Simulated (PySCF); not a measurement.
# Structure from NMR data

Molecular formula: C₇H₁₀. Simulated spectra:

1H NMR (600 MHz, computed): δ 5.74 (br s, 1H), 5.41 (br s, 1H), 2.77 (m, 1H), 1.92 (s, 3H), 1.61 (d, 1H), 1.32 (d, 3H).

13C{1H} NMR (computed): δ 157.3, 119.4, 93.0, 76.3, 34.5, 26.6, 26.0.

[PySCF: GFN2-xTB geometry; σ from GIAO-PBE0/pcSseg-1; isolated molecule; relativity neglected; a single conformation; fast rotation and ring inversion assumed for equivalent nuclei]

Scale: 1H and 13C against TMS (reference shieldings calculated alike).

Which candidate is it?
A. C=C1CC/C1=C/C
B. CCC1=CC=CC1
C. C=CC(C=C)C=C
D. C#C[C@@H](C)C(=C)C

## Answers

D. 

- Rings plus π bonds: 3 (no ring in the answer).
- 7 carbon signals for 7 carbons: no two carbons are equivalent.
- Carbon types of the structure: 2 × C, 2 × CH, 1 × CH2, 2 × CH3, which accounts for all hydrogens.
- δC 157.3: fully substituted alkene carbon; the olefinic region.
- δC 119.4: terminal =CH2 carbon; the olefinic region.
- δC 93.0: alkyne carbon; sp carbons lie upfield of alkene carbons because the cylindrical π system leaves one tensor component strongly shielded.
- δC 76.3: terminal alkyne carbon; sp carbons lie upfield of alkene carbons because the cylindrical π system leaves one tensor component strongly shielded.
- δC 26.6: methyl carbon; saturated and bonded to C and H only.

The others: C=C1CC/C1=C/C has carbons computed at 155.4, 144.5, 130.7, 113.8, 28.2, 27.8, 18.2, with a different DEPT pattern; C=CC(C=C)C=C would give 3 carbon signals, not 7; CCC1=CC=CC1 has carbons computed at 161.0, 139.9, 139.2, 134.3, 44.8, 29.7, 19.1, with a different DEPT pattern.

Shifts are as computed. Against solution values, carbons near 30 ppm lie about +3 ppm off and those near 130 ppm about +5 ppm. Of 1211 compounds with measured shifts, 218 miss one by over three times the rms of a fit or turn the order of signals round; such compounds aren't used in these exercises. Multiplicities follow the n + 1 count of equivalent neighbours, as no J values were calculated; m marks all less simple cases, F and P coupling included.

Timing: 4 timed runs behind this (PBE0/pcSseg-1 NMR shielding; inputs of 17 atoms) took 18 to 70 s of wall time each, on one thread of Arm Neoverse V2 (where recorded). Some hosts were shared, so the times are rough.
